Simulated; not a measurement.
The numbers below are computed, except where a source is named.
Q: The mean radii <r> (bohr) of the occupied orbitals of an atom or ion are listed with their occupations. Level of theory: scalar-relativistic Kohn-Sham, BLYP, spin-polarised, spherical densities, finite nucleus; Fermi nuclear charge, rms radius of each element as measured or else 0.836 A^(1/3) + 0.57 fm (a radial shooting solver on a logarithmic mesh with Libxc functionals).

orbital  occ.      <r>
1s up       1  0.01554
1s down     1  0.01554
2s up       1  0.06539
2s down     1  0.06539
2p up       3  0.05967
2p down     3  0.05967
3s up       1   0.1687
3s down     1   0.1687
3p up       3   0.1711
3p down     3   0.1711
3d up       5   0.1551
3d down     5   0.1551
4s up       1   0.3702
4s down     1   0.3702
4p up       3   0.3954
4p down     3   0.3954
4d up       5   0.4143
4d down     5   0.4143
4f up       7   0.4290
4f down     7   0.4290
5s up       1   0.8091
5s down     1   0.8091
5p up       3   0.9205
5p down     3   0.9200
5d up       5    1.172
5d down     5    1.166
6s up       1    1.979
6s down     1    1.969
6p up       2    2.475

Name the element and its charge. Open shells, if any, are filled with parallel spins first.

A: Z = 84, polonium, charge +2: Po2+ in [Hg] 6p2. The 1s radius gives Z: for a bare nucleus <r> = (2 gamma + 1)/(2Z) with gamma = sqrt(1 - (Z/c)^2), 0.01536 bohr for Z = 84, and screening makes it slightly larger (0.01554 here). The occupations add up to 82, and the charge is Z minus that.

The run behind this took 0.23 s of wall time on one thread (processor not recorded).
